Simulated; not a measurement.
All-electron atom: U+ in [Rn] 5f3 7s2 (the NIST ground configuration). Calculated with a radial shooting solver on a logarithmic mesh with Libxc functionals: Dirac Kohn-Sham, BLYP, spin-unpolarised, spherical densities, point nucleus; open shells are shared between the two j in proportion to 2j + 1; speed of light set to 171.295 atomic units (1.25 times the physical value, a model run).

Unscreened Slater integrals over Kohn-Sham orbitals (eV). Large and small components are both included.

| integral | value |
|---|---|
| F0(7s1/2,7s1/2) | 6.3156 |
| F0(7s1/2,5f7/2) | 7.9376 |
| G3(7s1/2,5f7/2) | 0.51234 |
| F0(7s1/2,5f5/2) | 7.9505 |
| G3(7s1/2,5f5/2) | 0.49500 |
| F0(7s1/2,6p3/2) | 7.6886 |
| G1(7s1/2,6p3/2) | 0.74133 |
| F0(5f7/2,5f7/2) | 17.767 |
| F2(5f7/2,5f7/2) | 8.7256 |
| F4(5f7/2,5f7/2) | 5.6461 |
| F6(5f7/2,5f7/2) | 4.1248 |
| F0(5f7/2,5f5/2) | 17.914 |
| F2(5f7/2,5f5/2) | 8.8034 |
| F4(5f7/2,5f5/2) | 5.6988 |
| G2(5f7/2,5f5/2) | 8.7981 |
| G4(5f7/2,5f5/2) | 5.6959 |
| G6(5f7/2,5f5/2) | 4.1621 |
| F0(5f7/2,6p3/2) | 14.534 |
| F2(5f7/2,6p3/2) | 6.5347 |
| G2(5f7/2,6p3/2) | 4.4756 |
| G4(5f7/2,6p3/2) | 3.2771 |
| F0(5f5/2,5f5/2) | 18.064 |
| F2(5f5/2,5f5/2) | 8.8852 |
| F4(5f5/2,5f5/2) | 5.7547 |
| F0(5f5/2,6p3/2) | 14.606 |
| F2(5f5/2,6p3/2) | 6.5139 |
| G2(5f5/2,6p3/2) | 4.3886 |
| G4(5f5/2,6p3/2) | 3.2249 |
| F0(6p3/2,6p3/2) | 13.041 |
| F2(6p3/2,6p3/2) | 7.1342 |

Run time: the calculation behind this took 0.2 s of wall time on one thread (processor not recorded).
